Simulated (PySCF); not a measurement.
An excited-state table with gaps

Cu(IMe)H, C₅H₉CuN₂ (singlet state).
Structure used (PBE0-D3(BJ)/def2-SVP), in Å, numbered top down from 1:
```
atom  x, y, z in Å
Cu1    0.1561   -0.1383   -2.4331
C2     0.0318   -0.0304   -0.5099
N3     0.6662    0.8345    0.3195
C4     1.5782    1.8544   -0.1436
C5     0.3293    0.6146    1.6376
C6    -0.5484   -0.4234    1.6407
N7    -0.7112   -0.7982    0.3244
C8    -1.5626   -1.8730   -0.1307
H9     1.1968    2.8575    0.0973
H10    2.5708    1.7232    0.3115
H11    1.6647    1.7540   -1.2333
H12    0.7329    1.2049    2.4559
H13   -1.0588   -0.9184    2.4626
H14   -1.4722   -1.9298   -1.2232
H15   -1.2477   -2.8310    0.3083
H16   -2.6118   -1.6781    0.1354
H17    0.2573   -0.2233   -3.9590
```

Theory: TDDFT wB97X-D/def2-SVPD, vertical, gas phase, core orbitals frozen in the response in PySCF.

Orbital energies (eV): HOMO-3 -8.65, HOMO-2 -8.50, HOMO-1 -8.46, HOMO -7.20, LUMO 1.26, LUMO+1 1.71, LUMO+2 1.88.

Lowest singlets, with some entries withheld (?).

```tsv
state	λ (nm)	f	main configurations (H = HOMO, L = LUMO)
S1	303.8	0.063	H→L (87%), H-2→L (9%)
S2	261.9	0.024	H-4→L (74%), H→L+3 (18%)
S3	258.3	0.0046	H-3→L (95%)
S4	252.4	0.0001	H-5→L (97%)
S5	251.2	0.088	H-1→L (84%)
S6	248.7	0.129	H→L+3 (53%), H-4→L (22%), H→L+5 (9%)
S7	240.8	0.0076	H-2→L (84%), H→L (9%)
S8	222.0	0.0000	H-1→L+3 (67%), H-1→L+5 (13%)
S9	?	0.0006	H-4→L+3 (68%), H-4→L+5 (15%)
S10	?	0.043	H-3→L+3 (66%), H-3→L+5 (14%)
S11	?	0.0013	H-5→L+3 (45%), H→L+2 (21%), H-5→L+5 (10%)
S12	?	0.0001	H→L+1 (91%)
S13	?	0.0042	H-2→L+3 (71%), H-2→L+5 (14%)
S14	?	0.134	H→L+2 (37%), H-5→L+3 (26%), H→L+4 (8%)
S15	?	0.140	H→L+6 (82%)
```

Question: Fill in the withheld entries.

Answer: 
- S9: λ = 221.5 nm
- S10: λ = 218.8 nm
- S11: λ = 216.6 nm
- S12: λ = 212.1 nm
- S13: λ = 211.5 nm
- S14: λ = 206.9 nm
- S15: λ = 204.3 nm

Question: Where do the lowest triplets lie (Tamm–Dancoff)?

Answer: T1 3.81 eV, H→L (86%), H-2→L (11%); T2 4.45 eV, H-1→L (93%); T3 4.54 eV, H→L+3 (69%), H→L+5 (15%); T4 4.67 eV, H-3→L (95%). E(S1) − E(T1) = +0.27 eV.

Question: What is the mean static polarisability from the same response equations?

Answer: 105.2 au (15.59 Å³), with principal values 77.3, 117.9 and 120.5 au.

Question: How far apart are S3 and S15, in eV and cm⁻¹?

Answer: 6.067 − 4.800 = 1.267 eV, or about 10220 cm⁻¹.

On one thread of an Arm Neoverse V1, shared host, this took 2.1 min wall (grids of density and orbitals included) and 1.3 GiB of memory at its peak.
